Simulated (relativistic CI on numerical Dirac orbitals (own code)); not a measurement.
Calculated levels, Ac15+

Calculated at this level of theory: Dirac-Coulomb-Breit CI, orbitals from a KLI potential per configuration, QED by a radiative potential, unscaled Slater integrals (own radial code, finite nucleus).

CI space (outside the closed core [Kr] 4d10 4f14): 5s²5p⁶5d⁶, 5s²5p⁶5d⁵5f, 5s²5p⁵5d⁷, 5s²5p⁶5d⁵6s, 5s²5p⁶5d⁵6p, 5s²5p⁶5d⁵5g, 5s5p⁶5d⁷, 5s²5p⁵5d⁶5f, 5s²5p⁶5d⁴5f6s, 5s²5p⁶5d⁴6s6p, 5s²5p⁵5d⁶5g, 5s²5p⁶5d⁵7s, 5s5p⁶5d⁶5f, 5s²5p⁶5d⁵8s, 5s²5p⁶5d⁴6s², 5s²5p⁶5d³5f6s², 5s²5p⁶5d³6s²6p, 5s²5p⁶5d³5g6s², 5p⁶5d⁸, 5p⁵5d⁹, 5s5p⁶5d⁵6s², 5s5p⁶5d⁴5f6s², 5s5p⁶5d⁴6s²6p, 5s5p⁶5d⁴5g6s². Double excitations out of closed p, d and f shells are left out; levels of such configurations are missing from the list, as are those of other unlisted configurations, and high levels can miss mixing partners. These lack a partner that the ground configuration has and come out too high: 5s²5p⁵5d⁶5f, 5s²5p⁵5d⁶5g.

The lowest level is 5s²5p⁶5d⁶ ⁵D4, with 46 % of that term; Hund's rules for 5s²5p⁶5d⁶ give ⁵D with J = 4, in agreement.

```
No.  Configuration  Term  J  E (cm⁻¹)   %  Landé g  Lifetime (s)
  1      5s²5p⁶5d⁶    ⁵D  4       0.0  46    1.316              
  2      5s²5p⁶5d⁶    ³P  2   12929.7  41    1.329      3.00e+02
  3      5s²5p⁶5d⁶    ³P  0   38100.2  41               3.52e+00
  4      5s²5p⁶5d⁶    ⁵D  3   44113.9  74    1.407      4.15e-04
  5      5s²5p⁶5d⁶    ⁵D  4   50883.9  35    1.142      3.68e-04
  6      5s²5p⁶5d⁶    ⁵D  1   52628.2  59    1.362      4.16e-04
  7      5s²5p⁶5d⁶    ³G  5   63401.7  57    1.128      1.65e-03
  8      5s²5p⁶5d⁶    ³H  6   63741.9  70    1.117      8.21e+00
  9      5s²5p⁶5d⁶    ³F  2   74483.1  52    0.935      4.64e-04
 10      5s²5p⁶5d⁶    ³G  3   76200.5  32    1.034      5.14e-04
 11      5s²5p⁶5d⁶    ⁵D  2   93165.6  35    1.217      3.48e-04
 12      5s²5p⁶5d⁶    ³P  0   94660.5  84               1.27e-03
 13      5s²5p⁶5d⁶    ³D  1   95992.0  46    1.038      5.99e-04
 14      5s²5p⁶5d⁶    ³G  4   97060.0  40    1.028      2.46e-03
 15      5s²5p⁶5d⁶    ³F  3  103951.4  52    1.091      6.18e-04
 16      5s²5p⁶5d⁶    ³P  2  106421.1  42    1.369      1.77e-04
 17      5s²5p⁶5d⁶    ⁵D  0  111618.5  49               1.20e-04
 18      5s²5p⁶5d⁶    ³F  4  114750.9  42    1.101      1.50e-04
 19      5s²5p⁶5d⁶    ³H  5  120531.4  57    1.103      3.01e-04
 20      5s²5p⁶5d⁶    ³D  3  121311.2  30    1.190      1.75e-04
 21      5s²5p⁶5d⁶    ¹I  6  127334.8  70    1.047      4.20e-04
 22      5s²5p⁶5d⁶    ³G  3  130132.5  46    0.952      2.63e-04
 23      5s²5p⁶5d⁶    ³P  1  138595.2  57    1.097      2.20e-04
 24      5s²5p⁶5d⁶    ¹G  4  142106.8  59    1.053      2.80e-04
 25      5s²5p⁶5d⁶    ¹D  2  143405.6  36    1.048      2.32e-04
 26      5s²5p⁶5d⁶    ³F  2  163706.0  73    0.837      1.41e-04
 27      5s²5p⁶5d⁶    ³F  4  167365.2  67    1.174      1.88e-04
 28      5s²5p⁶5d⁶    ³P  1  174721.3  70    1.500      5.84e-05
 29      5s²5p⁶5d⁶    ¹G  4  197593.0  53    1.026      8.50e-05
 30      5s²5p⁶5d⁶    ¹D  2  200625.9  74    1.060      1.89e-04
```

Energies count from the lowest computed level; lifetimes are radiative, by E1, M1, E2, M2, E3 decay to levels of this space only.

The mean weight of the leading LS term, summed over parents, in these 30 levels is 53 %, and that of the leading jj configuration (from the same eigenvectors) 87 %, so jj coupling describes them better and the LS labels are nominal.

At this charge energies of transitions that change n are usually good to better than 1 %, and those within a shell (Δn = 0) to a few per cent. Terms inside the open d or f shell come out 10 to 20 % too wide with unscaled integrals. Levels and lines within the n = 5 or 6 shells can be off by up to 10 % or somewhat more, and those that change n by about 2 %, since core polarisation is missing.

LS names give the leading component of a level, which can be under half, so a name can repeat, a term be missing and a line seem to break the LS rules.

Timing: the calculation behind this took 17 s (wall time) on one thread of Intel Xeon Platinum 8488C (Sapphire Rapids). The host was shared, so the time is rough.
